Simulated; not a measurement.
# Nudged elastic band run: C3H7NSe

Input file:

```yaml
crystal:
  periodic: [false, false, false]
  atoms:
    - { symbol: C, position_ang: [-1.248105, 0.39908, 0.134396] }
    - { symbol: C, position_ang: [0.23548, 0.564088, 0.312582] }
    - { symbol: "N", position_ang: [0.805287, 1.390125, 1.093891] }
    - { symbol: C, position_ang: [1.120338, -0.328315, -0.514107] }
    - { symbol: Se, position_ang: [1.015755, -2.225557, -0.012926] }
    - { symbol: H, position_ang: [-1.552724, -0.62291, 0.410601] }
    - { symbol: H, position_ang: [-1.808503, 1.113011, 0.754284] }
    - { symbol: H, position_ang: [-1.531852, 0.548376, -0.920698] }
    - { symbol: H, position_ang: [0.103768, 1.94215, 1.598286] }
    - { symbol: H, position_ang: [0.895242, -0.252899, -1.587885] }
    - { symbol: H, position_ang: [2.164515, -0.03503, -0.346317] }
    - { symbol: H, position_ang: [-0.1223, -2.54732, -0.888207] }
basis:
  gaussian: { orbitals: def2-SVP }
hamiltonian:
  xc: pbe0
  dispersion: d4
neb:
  order_check: false
  images: 5
  f_tol: 0.03
  max_iterations: 60
  final_atoms:
    - { symbol: C, position_ang: [-1.31935498, 0.6660271, -0.68766412] }
    - { symbol: C, position_ang: [-0.17464462, 0.4371921, -0.01578682] }
    - { symbol: "N", position_ang: [0.13653674, 0.96567106, 1.22253741] }
    - { symbol: C, position_ang: [0.91860989, -0.38203008, -0.62973567] }
    - { symbol: Se, position_ang: [1.44020754, -1.94017812, 0.4548089] }
    - { symbol: H, position_ang: [-1.45870871, 0.27667399, -1.69632611] }
    - { symbol: H, position_ang: [0.7111792, 0.35305666, 1.79538037] }
    - { symbol: H, position_ang: [-2.12032069, 1.27502706, -0.26081034] }
    - { symbol: H, position_ang: [-0.64600202, 1.35041456, 1.73746838] }
    - { symbol: H, position_ang: [0.64460309, -0.72292862, -1.63444409] }
    - { symbol: H, position_ang: [1.84982036, 0.20258132, -0.697322] }
    - { symbol: H, position_ang: [0.0949752, -2.53670802, 0.44579409] }
  initial_path:
    images:
      - { positions_ang: [[-1.248105, 0.39908, 0.134396], [0.23548, 0.564088, 0.312582], [0.805287, 1.390125, 1.093891], [1.120338, -0.328315, -0.514107], [1.015755, -2.225557, -0.012926], [-1.552724, -0.62291, 0.410601], [-1.808503, 1.113011, 0.754284], [-1.531852, 0.548376, -0.920698], [0.103768, 1.94215, 1.598286], [0.895242, -0.252899, -1.587885], [2.164515, -0.03503, -0.346317], [-0.1223, -2.54732, -0.888207]] }
      - { positions_ang: [[-1.29074582, 0.43796208, 0.02994343], [0.16286977, 0.50980944, 0.27186793], [0.68276997, 1.25337197, 1.14116318], [1.09207494, -0.34928401, -0.56190569], [1.1908932, -2.1508679, 0.0885436], [-1.58953669, -0.40994353, -0.10011668], [-1.40495527, 0.8271084, 0.78784671], [-1.56013454, 0.9161249, -0.73397929], [0.02274189, 1.81561046, 1.69866612], [0.7564591, -0.40969574, -1.58517639], [2.05647795, 0.0458442, -0.52869311], [-0.04201351, -2.54124126, -0.4742598]] }
      - { positions_ang: [[-1.33338664, 0.47684416, -0.07450914], [0.09025954, 0.45553088, 0.23115387], [0.56025295, 1.11661894, 1.18843536], [1.06381188, -0.37025302, -0.60970439], [1.3660314, -2.0761788, 0.1900132], [-1.62634937, -0.19697707, -0.61083436], [-1.00140754, 0.54120581, 0.82140942], [-1.58841707, 1.2838738, -0.54726059], [-0.05828422, 1.68907092, 1.79904624], [0.61767619, -0.56649248, -1.58246778], [1.94844091, 0.12671839, -0.71106923], [0.03827297, -2.53516253, -0.0603126]] }
      - { positions_ang: [[-1.37602746, 0.51572623, -0.17896172], [0.01764931, 0.40125232, 0.1904398], [0.43773592, 0.9798659, 1.23570754], [1.03554882, -0.39122202, -0.65750308], [1.54116961, -2.0014897, 0.29148281], [-1.66316206, 0.0159894, -1.12155205], [-0.59785982, 0.25530321, 0.85497213], [-1.61669961, 1.65162271, -0.36054188], [-0.13931033, 1.56253137, 1.89942636], [0.47889329, -0.72328921, -1.57975917], [1.84040386, 0.20759259, -0.89344534], [0.11855946, -2.52908379, 0.3536346]] }
      - { positions_ang: [[-1.35713664, 0.56582652, -0.34852919], [-0.04644867, 0.41323225, 0.12169759], [0.3373362, 0.97513429, 1.2313175], [0.99656918, -0.38815804, -0.64824728], [1.50751558, -1.98105251, 0.34592484], [-1.59501094, 0.10288426, -1.3131434], [-0.16151348, 0.2878877, 1.16844154], [-1.7845733, 1.52609082, -0.32729803], [-0.30820756, 1.49182577, 1.84544036], [0.53412989, -0.72316902, -1.59798748], [1.8435427, 0.20592216, -0.82807089], [0.11069804, -2.5316252, 0.38435443]] }
      - { positions_ang: [[-1.33824581, 0.61592681, -0.51809666], [-0.11054664, 0.42521218, 0.05295538], [0.23693647, 0.97040267, 1.22692745], [0.95758953, -0.38509406, -0.63899147], [1.47386156, -1.96061532, 0.40036687], [-1.52685983, 0.18977913, -1.50473476], [0.27483286, 0.32047218, 1.48191096], [-1.95244699, 1.40055894, -0.29405419], [-0.47710479, 1.42112017, 1.79145437], [0.58936649, -0.72304882, -1.61621578], [1.84668153, 0.20425174, -0.76269645], [0.10283662, -2.53416661, 0.41507426]] }
      - { positions_ang: [[-1.31935498, 0.6660271, -0.68766412], [-0.17464462, 0.4371921, -0.01578682], [0.13653674, 0.96567106, 1.22253741], [0.91860989, -0.38203008, -0.62973567], [1.44020754, -1.94017812, 0.4548089], [-1.45870871, 0.27667399, -1.69632611], [0.7111792, 0.35305666, 1.79538037], [-2.12032069, 1.27502706, -0.26081034], [-0.64600202, 1.35041456, 1.73746838], [0.64460309, -0.72292862, -1.63444409], [1.84982036, 0.20258132, -0.697322], [0.0949752, -2.53670802, 0.44579409]] }
```

Launched with:

```bash
$ dft run input.yaml --threads 2 --pin off --max-ram 3072MiB --backend cpu --events-out ev --progress --plain --runs-dir out
```

Output, in part (warnings, iteration lines, the closing report on the highest movable image, with atoms numbered from 0):

```
NEB end point (image 0): max|allowed force component| = 9.681e-3 eV/Å (the criterion of neb.relax_end_points is 1.000e-2)
NEB end point (image 6): max|allowed force component| = 8.656e-3 eV/Å (the criterion of neb.relax_end_points is 1.000e-2)
NEB iter   1: max|band force component| = 4.109e1 eV/Å  barrier→ = 7.1751 eV  barrier← = 7.1693 eV  Δτ_max = 0.2000 Å  (189 SCF iters)
NEB iter   2: max|band force component| = 5.577e0 eV/Å  barrier→ = 4.5694 eV  barrier← = 4.5637 eV  Δτ_max = 0.2000 Å  (158 SCF iters)
NEB iter   3: max|band force component| = 3.215e0 eV/Å  barrier→ = 3.5369 eV  barrier← = 3.5312 eV  Δτ_max = 0.1998 Å  (148 SCF iters)
NEB iter   4: max|band force component| = 2.273e0 eV/Å  barrier→ = 2.4879 eV  barrier← = 2.4822 eV  Δτ_max = 0.1961 Å  (150 SCF iters)
NEB iter   5: max|band force component| = 1.571e0 eV/Å  barrier→ = 1.8242 eV  barrier← = 1.8185 eV  Δτ_max = 0.1268 Å  (148 SCF iters)
NEB iter   6: max|band force component| = 1.244e0 eV/Å  barrier→ = 1.5628 eV  barrier← = 1.5571 eV  Δτ_max = 0.0977 Å  (154 SCF iters)
NEB iter   7: max|band force component| = 9.294e-1 eV/Å  barrier→ = 1.6032 eV  barrier← = 1.5974 eV  Δτ_max = 0.0497 Å  (144 SCF iters)
NEB iter   8: max|band force component| = 2.272e0 eV/Å  barrier→ = 1.5341 eV  barrier← = 1.5284 eV  CI = image 3  Δτ_max = 0.1979 Å  (153 SCF iters)
NEB iter   9: max|band force component| = 3.253e0 eV/Å  barrier→ = 2.7342 eV  barrier← = 2.7285 eV  CI = image 3  Δτ_max = 0.2000 Å  (151 SCF iters)
NEB iter  10: max|band force component| = 2.482e0 eV/Å  barrier→ = 3.6778 eV  barrier← = 3.6721 eV  CI = image 3  Δτ_max = 0.2000 Å  (155 SCF iters)
NEB iter  11: max|band force component| = 2.058e0 eV/Å  barrier→ = 4.1300 eV  barrier← = 4.1243 eV  CI = image 3  Δτ_max = 0.0997 Å  (158 SCF iters)
NEB iter  12: max|band force component| = 1.120e0 eV/Å  barrier→ = 3.9452 eV  barrier← = 3.9394 eV  CI = image 3  Δτ_max = 0.0960 Å  (146 SCF iters)
NEB iter  13: max|band force component| = 8.028e-1 eV/Å  barrier→ = 3.8500 eV  barrier← = 3.8442 eV  CI = image 3  Δτ_max = 0.1967 Å  (148 SCF iters)
NEB iter  14: max|band force component| = 5.143e-1 eV/Å  barrier→ = 3.8045 eV  barrier← = 3.7988 eV  CI = image 3  Δτ_max = 0.0830 Å  (151 SCF iters)
NEB iter  15: max|band force component| = 3.294e-1 eV/Å  barrier→ = 3.7602 eV  barrier← = 3.7544 eV  CI = image 3  Δτ_max = 0.0814 Å  (154 SCF iters)
NEB iter  16: max|band force component| = 2.048e-1 eV/Å  barrier→ = 3.7445 eV  barrier← = 3.7388 eV  CI = image 3  Δτ_max = 0.0425 Å  (153 SCF iters)
NEB iter  17: max|band force component| = 1.010e-1 eV/Å  barrier→ = 3.7402 eV  barrier← = 3.7345 eV  CI = image 3  Δτ_max = 0.0452 Å  (152 SCF iters)
NEB iter  18: max|band force component| = 6.934e-2 eV/Å  barrier→ = 3.7376 eV  barrier← = 3.7319 eV  CI = image 3  Δτ_max = 0.0624 Å  (153 SCF iters)
NEB iter  19: max|band force component| = 8.470e-2 eV/Å  barrier→ = 3.7356 eV  barrier← = 3.7298 eV  CI = image 3  Δτ_max = 0.0313 Å  (154 SCF iters)
NEB iter  20: max|band force component| = 7.330e-2 eV/Å  barrier→ = 3.7347 eV  barrier← = 3.7290 eV  CI = image 3  Δτ_max = 0.0313 Å  (149 SCF iters)
NEB iter  21: max|band force component| = 4.862e-2 eV/Å  barrier→ = 3.7341 eV  barrier← = 3.7283 eV  CI = image 3  Δτ_max = 0.0616 Å  (146 SCF iters)
NEB iter  22: max|band force component| = 3.497e-2 eV/Å  barrier→ = 3.7334 eV  barrier← = 3.7277 eV  CI = image 3  Δτ_max = 0.0302 Å  (146 SCF iters)
NEB iter  23: max|band force component| = 4.701e-2 eV/Å  barrier→ = 3.7333 eV  barrier← = 3.7276 eV  CI = image 3  Δτ_max = 0.0146 Å  (133 SCF iters)
NEB iter  24: max|band force component| = 1.842e-2 eV/Å  barrier→ = 3.7332 eV  barrier← = 3.7275 eV  CI = image 3  Δτ_max = 0.0000 Å  (261 SCF iters)
Total energy: -70036.10418979 eV, -2573.7793567985 hartree
Atom 0 at    -1.290082     0.607693    -0.319153 Å, force    -0.005613    -0.006001     0.003357 eV/Å
Atom 1 at     0.056665     0.575787     0.084465 Å, force     0.011779     0.007271     0.009172 eV/Å
Atom 2 at     0.588733     1.217989     1.169423 Å, force     0.010373     0.005226    -0.002567 eV/Å
Atom 3 at     0.992909    -0.411162    -0.564943 Å, force    -0.011463    -0.012021     0.002244 eV/Å
Atom 4 at     1.214378    -2.068787     0.454897 Å, force     0.011778    -0.000117     0.002493 eV/Å
Atom 5 at    -1.657434    -0.095211    -1.067812 Å, force    -0.001823    -0.000070     0.000697 eV/Å
Atom 6 at    -0.578478     0.237749     1.081253 Å, force    -0.012527    -0.004379    -0.009285 eV/Å
Atom 7 at    -1.977029     1.351420     0.091151 Å, force     0.000626     0.000908    -0.000532 eV/Å
Atom 8 at    -0.076548     1.923857     1.505289 Å, force    -0.003959     0.000401    -0.000078 eV/Å
Atom 9 at     0.688199    -0.661525    -1.587627 Å, force     0.001753     0.001981    -0.003372 eV/Å
Atom 10 at     1.988292     0.052558    -0.581786 Å, force     0.002169    -0.004223     0.001775 eV/Å
Atom 11 at     0.127296    -2.785569    -0.231257 Å, force    -0.003093     0.011024    -0.003904 eV/Å
Dipole moment:    -0.429916    -0.068384    -0.278314 e Å
```

It converged. The profile has 2 maxima (images 1, 3) with wells between them (image 2): this band takes more than one step, which may be the mechanism or a detour left from its start path. Neighbouring images differ by up to 3.7 eV, so the band resolves the path poorly. A vibrational analysis at the climbing image gives one clearly imaginary mode, 1800i cm⁻¹: a first-order saddle point. The orbitals stay closed-shell, which can raise the energy where a bond breaks towards radicals; this wasn't checked here.

Final band (atoms are numbered from 1 in the order of the input):

| image | path coordinate (Å) | energy (kJ/mol) | C1–H7 (Å) | N3–H7 (Å) |
| --- | --- | --- | --- | --- |
| 0 | 0.00 | 0.0 | 1.10 | 2.65 |
| 1 | 1.44 | 4.6 | 1.10 | 2.75 |
| 2 | 2.88 | 2.6 | 1.10 | 2.98 |
| 3 | 4.33 | 360.2 | 1.61 | 1.53 |
| 4 | 5.23 | 72.6 | 2.47 | 1.02 |
| 5 | 6.13 | 13.4 | 3.06 | 1.02 |
| 6 | 7.04 | 0.6 | 3.22 | 1.02 |

The run took 4.7 min on 2 threads of Intel(R) Xeon(R) 6975P-C (Granite Rapids), on a shared host, peak memory 0.34 GiB.
